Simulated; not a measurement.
Consider the formal exchange of groups at the Si–S bond: `OC(F)[SiH2]S` + SiH₄ → `OC(F)[SiH2][SiH3]` + H₂S.

Computed with an electronic-structure code on PBE0-D4/def2-TZVP structures; ΔE is electronic, products minus reactants. CCSD(T)/CBS is the MP2 limit (def2-TZVPP, def2-QZVPP) plus CCSD(T) − MP2 in def2-TZVPP, frozen cores. This one scheme is used for every species. Functionals use def2-TZVPP. B3LYP here is the variant with VWN-RPA as its local correlation; programs differ in this. Each species was taken in one conformer, which may not be the lowest.

```
            species  B3LYP-D4 energy (Eh)
     `OC(F)[SiH2]S`            -904.05874
               SiH₄            -291.91967
`OC(F)[SiH2][SiH3]`            -796.52564
                H₂S            -399.42766
```

Problem. Work out ΔE.

Solution. ΔE = (-796.52564) + (-399.42766) − (-904.05874) − (-291.91967) = 0.02511 Eh = +15.8 kcal/mol. CCSD(T)/CBS gives +15.8 kcal/mol.

Largest T1 diagnostic among the species: 0.013.

Wall-clock times of runs on species here: CCSD(T)/def2-TZVPP single point (4 runs), 0.3 s to 3.7 min each. They ran on 2 to 4 threads of Arm Neoverse V1 or Arm Neoverse V2 (where recorded). Some shared hosts; development build.
